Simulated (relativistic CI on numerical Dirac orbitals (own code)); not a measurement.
# Forbidden lines of Bh58+

Method of calculation: Dirac-Coulomb-Breit CI, separate exchange-only KLI orbitals for each configuration, QED by a radiative potential, unscaled Slater integrals (own radial code, finite nucleus).

Configurations in the expansion (outside the closed core [Ar] 3d10): 4s²4p⁶4d¹⁰4f³, 4s²4p⁶4d⁹4f⁴, 4s²4p⁵4d¹⁰4f⁴, 4s²4p⁶4d¹⁰4f²5s, 4s²4p⁶4d¹⁰4f²5p, 4s²4p⁶4d¹⁰4f5s², 4s4p⁶4d¹⁰4f⁴, 4s²4p⁶4d⁹4f³5s, 4s²4p⁶4d¹⁰4f5s5p, 4s²4p⁶4d¹⁰4f²5d, 4s²4p⁶4d⁹4f²5s², 4s²4p⁶4d¹⁰4f²6s, 4s4p⁶4d¹⁰4f²5s². Levels of other configurations are missing.

| λ vac (Å) | Lower | Upper | Type | A (s⁻¹) | E lower (cm⁻¹) | E upper (cm⁻¹) |
| --- | --- | --- | --- | --- | --- | --- |
| 232.86 | 4s²4p⁶4d¹⁰4f³ ⁴I°9/2 [1] | 4s²4p⁶4d¹⁰4f³ ²H°9/2 [16] | M1 | 5.48e+03 | 0 | 429435 |
| 238.43 | 4s²4p⁶4d¹⁰4f³ ⁴G°5/2 [3] | 4s²4p⁶4d¹⁰4f³ ⁴D°7/2 [18] | M1 | 3.42e+04 | 132556 | 551969 |
| 251.47 | 4s²4p⁶4d¹⁰4f³ ⁴I°9/2 [1] | 4s²4p⁶4d¹⁰4f³ ²I°11/2 [15] | M1 | 1.29e+04 | 0 | 397663 |
| 259.69 | 4s²4p⁶4d¹⁰4f³ ⁴I°11/2 [4] | 4s²4p⁶4d¹⁰4f³ ⁴G°9/2 [25] | M1 | 3.01e+04 | 260355 | 645430 |
| 267.62 | 4s²4p⁶4d¹⁰4f³ ⁴I°9/2 [1] | 4s²4p⁶4d¹⁰4f³ ⁴G°7/2 [11] | M1 | 7.90e+03 | 0 | 373658 |
| 290.14 | 4s²4p⁶4d¹⁰4f³ ⁴I°11/2 [4] | 4s²4p⁶4d¹⁰4f³ ²H°11/2 [21] | M1 | 8.48e+04 | 260355 | 605016 |
| 298.22 | 4s²4p⁶4d¹⁰4f³ ⁴I°9/2 [1] | 4s²4p⁶4d¹⁰4f³ ²G°7/2 [8] | M1 | 7.22e+04 | 0 | 335322 |
| 300.22 | 4s²4p⁶4d¹⁰4f³ ⁴I°11/2 [4] | 4s²4p⁶4d¹⁰4f³ ²H°9/2 [19] | M1 | 6.80e+04 | 260355 | 593444 |
| 316.86 | 4s²4p⁶4d¹⁰4f³ ²D°3/2 [2] | 4s²4p⁶4d¹⁰4f³ ⁴D°1/2 [13] | M1 | 2.28e+05 | 80264 | 395857 |
| 317.17 | 4s²4p⁶4d¹⁰4f³ ²D°3/2 [2] | 4s²4p⁶4d¹⁰4f³ ⁴D°5/2 [12] | M1 | 1.29e+05 | 80264 | 395551 |
| 321.01 | 4s²4p⁶4d¹⁰4f³ ⁴F°5/2 [7] | 4s²4p⁶4d¹⁰4f³ ²D°5/2 [24] | M1 | 4.63e+04 | 332244 | 643762 |
| 322.47 | 4s²4p⁶4d¹⁰4f³ ²G°7/2 [8] | 4s²4p⁶4d¹⁰4f³ ⁴G°9/2 [25] | M1 | 4.42e+04 | 335322 | 645430 |
| 324.21 | 4s²4p⁶4d¹⁰4f³ ²G°7/2 [8] | 4s²4p⁶4d¹⁰4f³ ²D°5/2 [24] | M1 | 1.12e+05 | 335322 | 643762 |
| 324.43 | 4s²4p⁶4d¹⁰4f³ ⁴S°3/2 [9] | 4s²4p⁶4d¹⁰4f³ ²D°5/2 [24] | M1 | 1.27e+05 | 335525 | 643762 |
| 328.23 | 4s²4p⁶4d¹⁰4f³ ²G°9/2 [5] | 4s²4p⁶4d¹⁰4f³ ²H°11/2 [21] | M1 | 2.39e+05 | 300355 | 605016 |
| 332.94 | 4s²4p⁶4d¹⁰4f³ ⁴I°9/2 [1] | 4s²4p⁶4d¹⁰4f³ ²G°9/2 [5] | M1 | 2.97e+05 | 0 | 300355 |
| 341.19 | 4s²4p⁶4d¹⁰4f³ ²G°9/2 [5] | 4s²4p⁶4d¹⁰4f³ ²H°9/2 [19] | M1 | 4.35e+05 | 300355 | 593444 |
| 343.72 | 4s²4p⁶4d¹⁰4f³ ⁴I°11/2 [4] | 4s²4p⁶4d¹⁰4f³ ⁴I°13/2 [17] | M1 | 7.18e+05 | 260355 | 551292 |
| 347.50 | 4s²4p⁶4d¹⁰4f³ ⁴F°5/2 [7] | 4s²4p⁶4d¹⁰4f³ ⁴S°3/2 [23] | M1 | 7.09e+04 | 332244 | 620015 |
| 351.51 | 4s²4p⁶4d¹⁰4f³ ⁴S°3/2 [9] | 4s²4p⁶4d¹⁰4f³ ⁴S°3/2 [23] | M1 | 4.89e+05 | 335525 | 620015 |
| 362.12 | 4s²4p⁶4d¹⁰4f³ ⁴F°5/2 [7] | 4s²4p⁶4d¹⁰4f³ ⁴F°7/2 [22] | M1 | 3.87e+05 | 332244 | 608392 |
| 362.60 | 4s²4p⁶4d¹⁰4f³ ²K°13/2 [6] | 4s²4p⁶4d¹⁰4f³ ²H°11/2 [21] | M1 | 2.68e+04 | 329232 | 605016 |
| 365.09 | 4s²4p⁶4d¹⁰4f³ ²K°13/2 [6] | 4s²4p⁶4d¹⁰4f³ ⁴I°15/2 [20] | M1 | 1.92e+05 | 329232 | 603139 |
| 366.21 | 4s²4p⁶4d¹⁰4f³ ²G°7/2 [8] | 4s²4p⁶4d¹⁰4f³ ⁴F°7/2 [22] | M1 | 1.38e+05 | 335322 | 608392 |
| 367.95 | 4s²4p⁶4d¹⁰4f³ ⁴G°7/2 [11] | 4s²4p⁶4d¹⁰4f³ ⁴G°9/2 [25] | M1 | 4.02e+05 | 373658 | 645430 |
| 370.23 | 4s²4p⁶4d¹⁰4f³ ⁴G°7/2 [11] | 4s²4p⁶4d¹⁰4f³ ²D°5/2 [24] | M1 | 5.43e+04 | 373658 | 643762 |
| 374.77 | 4s²4p⁶4d¹⁰4f³ ²I°11/2 [15] | 4s²4p⁶4d¹⁰4f³ ²I°11/2 [26] | M1 | 2.06e+05 | 397663 | 664494 |
| 378.47 | 4s²4p⁶4d¹⁰4f³ ⁴G°5/2 [3] | 4s²4p⁶4d¹⁰4f³ ⁴D°3/2 [14] | M1 | 1.08e+05 | 132556 | 396777 |
| 380.23 | 4s²4p⁶4d¹⁰4f³ ⁴G°5/2 [3] | 4s²4p⁶4d¹⁰4f³ ⁴D°5/2 [12] | M1 | 1.90e+05 | 132556 | 395551 |
| 384.09 | 4s²4p⁶4d¹⁰4f³ ⁴I°9/2 [1] | 4s²4p⁶4d¹⁰4f³ ⁴I°11/2 [4] | M1 | 5.00e+05 | 0 | 260355 |
| 387.41 | 4s²4p⁶4d¹⁰4f³ ²G°7/2 [8] | 4s²4p⁶4d¹⁰4f³ ²H°9/2 [19] | M1 | 1.44e+05 | 335322 | 593444 |
| 391.76 | 4s²4p⁶4d¹⁰4f³ ²D°3/2 [2] | 4s²4p⁶4d¹⁰4f³ ⁴S°3/2 [9] | M1 | 2.44e+05 | 80264 | 335525 |
| 396.86 | 4s²4p⁶4d¹⁰4f³ ²D°3/2 [2] | 4s²4p⁶4d¹⁰4f³ ⁴F°5/2 [7] | M1 | 2.51e+05 | 80264 | 332244 |
| 404.88 | 4s²4p⁶4d¹⁰4f³ ⁴D°3/2 [14] | 4s²4p⁶4d¹⁰4f³ ²D°5/2 [24] | M1 | 3.73e+04 | 396777 | 643762 |
| 414.76 | 4s²4p⁶4d¹⁰4f³ ⁴G°5/2 [3] | 4s²4p⁶4d¹⁰4f³ ⁴G°7/2 [11] | M1 | 3.29e+05 | 132556 | 373658 |
| 419.97 | 4s²4p⁶4d¹⁰4f³ ²L°15/2 [10] | 4s²4p⁶4d¹⁰4f³ ⁴I°15/2 [20] | M1 | 1.66e+05 | 365025 | 603139 |
| 426.01 | 4s²4p⁶4d¹⁰4f³ ⁴G°7/2 [11] | 4s²4p⁶4d¹⁰4f³ ⁴F°7/2 [22] | M1 | 4.47e+04 | 373658 | 608392 |
| 445.51 | 4s²4p⁶4d¹⁰4f³ ⁴D°5/2 [12] | 4s²4p⁶4d¹⁰4f³ ⁴S°3/2 [23] | M1 | 3.43e+04 | 395551 | 620015 |
| 450.33 | 4s²4p⁶4d¹⁰4f³ ²K°13/2 [6] | 4s²4p⁶4d¹⁰4f³ ⁴I°13/2 [17] | M1 | 6.97e+04 | 329232 | 551292 |
| 455.11 | 4s²4p⁶4d¹⁰4f³ ⁴F°5/2 [7] | 4s²4p⁶4d¹⁰4f³ ⁴D°7/2 [18] | M1 | 1.74e+04 | 332244 | 551969 |
| 462.97 | 4s²4p⁶4d¹⁰4f³ ²H°9/2 [16] | 4s²4p⁶4d¹⁰4f³ ⁴G°9/2 [25] | M1 | 9.25e+04 | 429435 | 645430 |
| 482.27 | 4s²4p⁶4d¹⁰4f³ ²I°11/2 [15] | 4s²4p⁶4d¹⁰4f³ ²H°11/2 [21] | M1 | 1.82e+04 | 397663 | 605016 |
| 492.69 | 4s²4p⁶4d¹⁰4f³ ⁴G°5/2 [3] | 4s²4p⁶4d¹⁰4f³ ⁴S°3/2 [9] | M1 | 1.55e+04 | 132556 | 335525 |
| 500.78 | 4s²4p⁶4d¹⁰4f³ ⁴G°5/2 [3] | 4s²4p⁶4d¹⁰4f³ ⁴F°5/2 [7] | M1 | 2.48e+04 | 132556 | 332244 |
| 639.31 | 4s²4p⁶4d¹⁰4f³ ⁴D°5/2 [12] | 4s²4p⁶4d¹⁰4f³ ⁴D°7/2 [18] | M1 | 1.89e+04 | 395551 | 551969 |

Terms are leading LS components. Brackets give the number of a level in order of energy, since labels repeat. The list gives strong lines, with weight on those to low levels, among the lowest 200 of 2977 levels, so that lines to higher ones, which can be the strongest, are missing. Levels whose partners in the same complex of configurations lie outside the list can be far off, and so can their lines. Rates are taken at the computed energies, electric ones in the length gauge.

At this charge energies of transitions that change n are usually good to better than 1 %, and those within a shell (Δn = 0) to a few per cent.

Problem. From the table, what is the radiative lifetime of 4s²4p⁶4d¹⁰4f³ ²D°5/2?

Solution. The listed rates from this level add up to about 3.77e+05 s⁻¹, 99 % of its decay; with all channels τ = 2.62e-06 s.

LS names give the leading component of a level, which can be under half, so a name can repeat, a term be missing and a line seem to break the LS rules.

The calculation behind this took 2.5 s of wall time on one thread (processor not recorded).
